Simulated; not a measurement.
```yaml
crystal:
  periodic: [false, false, false]
  atoms:
    - {symbol: Ga, position_ang: [-2.191860, -1.034457, 0.141807]}
    - {symbol: Ga, position_ang: [1.169956, 2.672116, 2.412159]}
    - {symbol: Ga, position_ang: [0.479534, -1.410863, 2.261280]}
    - {symbol: Ga, position_ang: [1.537105, -1.849723, -3.120241]}
    - {symbol: Ga, position_ang: [-1.408492, 2.171934, -0.792550]}
    - {symbol: As, position_ang: [-0.461669, -0.125994, -1.973534]}
    - {symbol: As, position_ang: [-0.705103, 1.004464, 1.613314]}
    - {symbol: As, position_ang: [1.096955, 0.494182, -0.097862]}
    - {symbol: As, position_ang: [0.483563, -1.921660, -0.444353]}
basis:
  gaussian: {orbitals: def2-TZVP}
total_charge: 1
magnetization: {spin_polarized: true, initial_magnetization: 2}
hamiltonian: {xc: pbe0, dispersion: d4}
scf: {omitted_lower_state_checks: [starts]}
output: {orbitals: {seedname: orbitals}}
```

```sh
$ dft run in.yaml --threads 6 --pin off --events-out ev --progress --plain --max-ram 7833MiB
```

(1) Does this run fit into the memory that it is given?

## Answers

(1) No. It has 432 basis functions, and the program plans for 11 GiB where 8 GiB are given.

Run time: the PBE0-D4/def2-TZVP single point behind this (9 atoms in its input) lasted 3.2 s of wall time on 6 threads of Intel Xeon 6975P-C. The host was shared, and the program was a development build.
